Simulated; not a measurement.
Values are calculated unless marked as measured or tabulated.
Rh4+, configuration [Kr] 4d5.

Code: a radial shooting solver on a logarithmic mesh with Libxc functionals. Model: Dirac Kohn-Sham, PBE, spin-unpolarised, spherical densities, point nucleus; open shells fill j = l - 1/2 first.

Energy parts (eV):
total: -130101.857
kinetic: 135649.736
electron-nucleus: -312795.247
Hartree: 50773.893
exchange-correlation: -3730.239

Orbitals (lengths in bohr, moments of r in powers of bohr; <r^-3> diverges for s and p1/2; r(max) is where P^2 peaks):
orbital  occ.  eigenvalue (eV)  <r^-3>      <r>   r(max)  small-component weight
1s1/2       2        -23080.62       -  0.03263  0.02117                2.71e-02
2s1/2       2        -3392.104       -   0.1416   0.1199                5.62e-03
2p1/2       2        -3144.585       -   0.1203  0.09294                5.63e-03
2p3/2       4        -2999.974    3021   0.1252  0.09702                5.42e-03
3s1/2       2        -650.6297       -   0.3903   0.3516                1.55e-03
3p1/2       2        -553.7940       -   0.3829   0.3382                1.50e-03
3p3/2       4        -528.8968   528.1   0.3936   0.3479                1.44e-03
3d3/2       4        -357.5694   79.71   0.3681   0.2897                1.33e-03
3d5/2       6        -352.6567   75.43   0.3716   0.2925                1.31e-03
4s1/2       2        -134.8629       -   0.9666   0.8779                3.88e-04
4p1/2       2        -104.9319       -    1.034   0.9208                3.40e-04
4p3/2       4        -100.8228   87.40    1.061   0.9443                3.25e-04
4d3/2       4         -54.8060   8.906    1.302    1.085                2.18e-04
4d5/2       1         -54.2691   8.393    1.313    1.094                2.15e-04
5s1/2       0         -40.5838       -    2.303    2.127                8.82e-05
5p1/2       0         -32.9448       -    2.579    2.381                7.27e-05
5p3/2       0         -32.2525   14.86    2.629    2.434                7.06e-05

The highest occupied level is 4d5/2 at -54.269 eV. Summed over all electrons, <r^2> = 22.82 bohr^2, which gives a Langevin (diamagnetic) susceptibility term of -18.1 x 10^-6 cm^3/mol. For comparison, the ionisation energy in NIST's Atomic Spectra Database is 63 eV (theoretical). In exact Kohn-Sham theory the highest level is minus the ionisation energy, but local and semilocal functionals leave it too shallow, through self-interaction and a potential that decays too fast; potentials with the right tail come closer. The density falls to 0.001 e/bohr^3 at r = 2.97 bohr.

Run on one thread of a shared host, so times are rough (Arm Neoverse N1): 0.17 s of CPU time, 0.17 s wall, 14 iterations on 2476 mesh points.

Beside tabulated values, note that spin-unpolarised runs miss the spin-polarisation part of the exchange energy of open shells.
